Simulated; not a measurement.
Species: Sn+. Configuration: [Kr] 4d9.75 5s2 5p1 5d0.25 (fractional occupations, a model configuration).

All-electron calculation, Dirac Kohn-Sham, PBEsol, spin-unpolarised, spherical densities, finite nucleus; open shells fill j = l - 1/2 first; Fermi nuclear charge, rms radius 4.6519 fm. Program: a radial shooting solver on a logarithmic mesh with Libxc functionals.

Energy parts (hartree):
part                        energy
total                  -6175.56349
kinetic                 6501.94410
electron-nucleus      -14975.11653
Hartree                 2459.70316
exchange-correlation    -162.09422

Orbitals (lengths in bohr, moments of r in powers of bohr; r(90%) holds 90 % of the orbital's charge):
orbital  occ.  eigenvalue (hartree)      <r^4>     <r^2>  r(90%)
1s1/2       2             -1065.321  3.411e-06  0.001144  0.0522
2s1/2       2             -161.1279  0.0005921   0.01853   0.194
2p1/2       2             -150.5606  0.0003816   0.01377   0.173
2p3/2       4             -142.0919  0.0004484   0.01507   0.181
3s1/2       2             -31.40495    0.02653    0.1318   0.500
3p1/2       2             -27.11071    0.02574    0.1266   0.497
3p3/2       4             -25.56426    0.02921    0.1352   0.513
3d3/2       4             -17.96624    0.02495    0.1161   0.493
3d5/2       6             -17.64687    0.02597    0.1186   0.498
4s1/2       2              -5.29843     0.8539    0.7570    1.18
4p1/2       2              -3.86817      1.130    0.8536    1.27
4p3/2       4              -3.58795      1.296    0.9133    1.32
4d3/2       4              -1.34676      3.504     1.385    1.68
4d5/2    5.75              -1.30778      3.702     1.422    1.70
5s1/2       2              -0.70002      51.88     5.804    3.32
5p1/2       1              -0.42666      119.7     8.618    4.09
5p3/2       0              -0.40366      138.3     9.268    4.24
5d3/2    0.25              -0.12974       1853     32.78    8.19
5d5/2       0              -0.12864       1915     33.37    8.26

The highest occupied level is 5d3/2 at -3.530 eV. The configuration is held as typed, so some empty levels lie below it. The electron density at the nucleus is 1.909e+05 e/bohr^3. The density falls to 0.001 e/bohr^3 at r = 4.26 bohr. Summed over all electrons, <r^2> = 51.37 bohr^2, which gives a Langevin (diamagnetic) susceptibility term of -40.7 x 10^-6 cm^3/mol.

Run on one thread of a shared host, so times are rough (Intel(R) Xeon(R) Platinum 8375C CPU @ 2.90GHz): 0.14 s of CPU time, 0.14 s wall, 14 iterations on 2314 mesh points.
